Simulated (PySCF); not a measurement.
Isomers of C7H6F2.

All values: PBE0/pcSseg-1 (PySCF) at GFN2-xTB geometries, gas phase, one conformer each.

(1) Rank by HOMO energy, highest first.
A. `FC1=CC2(CC2)C(F)=C1`
B. `[F:1][CH:2]([F:3])[c:4]1[cH:5][cH:6][cH:7][cH:8][cH:9]1` with F1–C2–C4–C5 -61° (PhCHF2)
C. `CC1=C(F)C=C(F)C=C1` (2,4-difluorotoluene)
D. `[CH2:1]=[C:2]1[C:3]([CH2:4][F:5])=[CH:6]/[C:7]1=[CH:8]/[F:9]` with C2–C3–C4–F5 180°

(2) Rank by the highest Hirshfeld charge on any atom, lowest value first.
A. `[F:1][CH:2]([F:3])[c:4]1[cH:5][cH:6][cH:7][cH:8][cH:9]1` with F1–C2–C4–C5 -61° (PhCHF2)
B. `[CH2:1]=[C:2]1[C:3]([CH2:4][F:5])=[CH:6]/[C:7]1=[CH:8]/[F:9]` with C2–C3–C4–F5 180°
C. 2,4-difluorotoluene (`Cc1ccc(F)cc1F`)
D. `[CH:1]#[C:2][C@@:3]1([F:4])[CH2:5][CH:6]=[C:7]1[CH2:8][F:9]` with C6–C7–C8–F9 4°

Results:

(1) A (-6.33 eV), D (-6.68 eV), C (-7.13 eV), B (-7.73 eV).

(2) B (+0.064 e), C (+0.090 e), D (+0.112 e), A (+0.147 e).

All values together:

```tsv
SMILES	μ (D)	HOMO (eV)	LUMO (eV)	lowest IAO charge (e)	highest IAO charge (e)	lowest Hirshfeld charge (e)	highest Hirshfeld charge (e)
FC1=CC2(CC2)C(F)=C1	2.13	-6.33	-0.78	-0.266 (C)	+0.294 (C)	-0.102 (C)	+0.090 (C)
Cc1ccc(F)cc1F	1.79	-7.13	-0.54	-0.424 (C)	+0.299 (C)	-0.119 (C)	+0.090 (C)
FC(F)c1ccccc1	2.45	-7.73	-0.82	-0.306 (F)	+0.442 (C)	-0.114 (F)	+0.147 (C)
Cc1ccc(F)c(F)c1	3.05	-7.12	-0.58	-0.425 (C)	+0.261 (C)	-0.113 (C)	+0.072 (C)
C=C1C(CF)=C/C1=C/F	0.64	-6.68	-1.08	-0.341 (C)	+0.170 (H)	-0.117 (F)	+0.064 (H)
C#C[C@@]1(F)CC=C1CF	1.49	-7.73	-0.53	-0.321 (F)	+0.298 (C)	-0.118 (F)	+0.112 (C)
C#C[C@@H]1CCC(F)=C1F	2.67	-7.14	0.43	-0.281 (C)	+0.236 (C)	-0.117 (C)	+0.093 (H)
```

Conformers: `[F:1][CH:2]([F:3])[c:4]1[cH:5][cH:6][cH:7][cH:8][cH:9]1` with F1–C2–C4–C5 -61°; `[CH2:1]=[C:2]1[C:3]([CH2:4][F:5])=[CH:6]/[C:7]1=[CH:8]/[F:9]` with C2–C3–C4–F5 180°; `[CH:1]#[C:2][C@@:3]1([F:4])[CH2:5][CH:6]=[C:7]1[CH2:8][F:9]` with C6–C7–C8–F9 4°; `[CH:1]#[C:2][C@@H:3]1[CH2:4][CH2:5][C:6]([F:7])=[C:8]1[F:9]` with C2–C3–C4–C5 -97°, C3–C4–C5–C6 -20°, C4–C5–C6–F7 -168°, C2–C3–C8–C6 106°.

Time and hardware: 7 timed runs behind this (PBE0/pcSseg-1 NMR shielding; inputs of 15 atoms) took 22 to 51 s of wall time each (median 41 s), on one thread of Arm Neoverse V2 or Intel Xeon at 2.7 GHz (where recorded). Some hosts were shared with other jobs.
